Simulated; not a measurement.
`CC[SiH](O)[SiH3]` + `[NH2][Cd][Cl]` → `CC[SiH](N)[SiH3]` + `[OH][Cd][Cl]`  (redistribution)

Program: an electronic-structure code. Geometries: PBE0-D4/def2-TZVP. ΔE: electronic, gas phase. CBS: MP2 limit from def2 TZ/QZ plus the TZ coupled-cluster correction, frozen cores. Elements past krypton have def2 core potentials. For Cd outer-core shells are correlated without core-valence functions, which leaves a few kJ/mol of doubt a bond. Each species was taken in one conformer, which may not be the lowest.

| species | CCSD(T)/CBS(def2) energy (Eh) |
| --- | --- |
| `CC[SiH](O)[SiH3]` | -735.50390 |
| `[NH2][Cd][Cl]` | -683.44247 |
| `CC[SiH](N)[SiH3]` | -715.61784 |
| `[OH][Cd][Cl]` | -703.31715 |

Task: Work out ΔE.

Result: ΔE = (-715.61784) + (-703.31715) − (-735.50390) − (-683.44247) = 0.01138 Eh = +0.31 eV.

Largest T1 diagnostic among the species: 0.015.

Wall times of runs on species here: PBE0-D4/def2-TZVP vibrational analysis (3 runs), 23 to 86 s each. They ran on 2 threads of AMD EPYC 7R13 (where recorded), plus one NVIDIA H100 GPU for one of the runs. Some shared hosts and GPUs; development build.
